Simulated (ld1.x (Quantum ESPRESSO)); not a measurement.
# Logarithmic derivatives: molybdenum, RRKJ

- Element: molybdenum
- Generator: ld1.x (Quantum ESPRESSO) 7.5
- Type: norm-conserving RRKJ (Kleinman–Bylander form)
- Functional: PBE
- Relativity: scalar-relativistic
- Frozen core: [Ar] 3d10 4s2
- Valence charge: 12
- Reference configuration: 4p6 4d5.5 5s0.5 5p0
- Partial waves: 4p (bound): rc 1.95 bohr; 4d (bound): rc 2.45 bohr; 5s (bound): rc 2.20 bohr
- Local potential: the s channel
- Core correction: none

The phase is arctan(r·u′/u) with u = r·R(r), unwrapped; energies in Ry, scanned from -5 to 5 Ry. A pole is an energy at which the radial function vanishes at the test radius. The pseudo phase is shifted by a multiple of π to meet the all-electron one at the reference energy, and phase errors are pseudo minus all-electron; the curves can meet again beyond the range given. Levels narrower than the energy grid can be missing from the lists of poles.

For each channel, where are the poles, and over which energies does the pseudopotential scatter like the atom?

| channel | radius (bohr) | reference energy (Ry) | poles, all-electron | poles, pseudo | unbroken range about the reference energy with phases within 0.05 rad | phase error 1 Ry above the reference energy (rad) |
| --- | --- | --- | --- | --- | --- | --- |
| s | 2.63 | -0.28 | -4.61, 2.74 | 1.42, 4.73 | -4.4 to 0.3 | -0.090 |
| p | 2.63 | -2.75 | -2.65, 3.98 | -2.65 | below -0.8 | +0.017 |
| d | 2.63 | -0.22 | 0.32 | 0.36 | below 1.2 | +0.030 |

Phases in the p channel:

```csv
E (Ry),all-electron,pseudo
-5.00,1.383,1.386
-4.74,1.376,1.379
-4.48,1.368,1.371
-4.22,1.358,1.362
-3.96,1.345,1.349
-3.70,1.327,1.333
-3.44,1.300,1.307
-3.18,1.241,1.251
-2.92,0.915,0.939
-2.66,-1.558,-1.555
-2.40,-1.714,-1.706
-2.14,-1.764,-1.753
-1.88,-1.796,-1.781
-1.62,-1.824,-1.805
-1.36,-1.852,-1.827
-1.10,-1.884,-1.850
-0.84,-1.922,-1.876
-0.58,-1.970,-1.906
-0.32,-2.034,-1.941
-0.06,-2.125,-1.986
0.20,-2.264,-2.043
0.46,-2.491,-2.119
0.72,-2.873,-2.226
0.98,-3.401,-2.381
1.24,-3.861,-2.616
1.50,-4.148,-2.958
1.76,-4.319,-3.373
2.02,-4.427,-3.745
2.28,-4.501,-4.011
2.54,-4.555,-4.186
2.80,-4.597,-4.305
3.06,-4.630,-4.388
3.32,-4.657,-4.450
3.58,-4.681,-4.497
3.84,-4.702,-4.535
4.10,-4.721,-4.565
4.36,-4.738,-4.590
4.62,-4.755,-4.612
4.88,-4.772,-4.630
```

Timing: the calculation behind this took 2.5 s of wall time on one thread (processor not recorded).
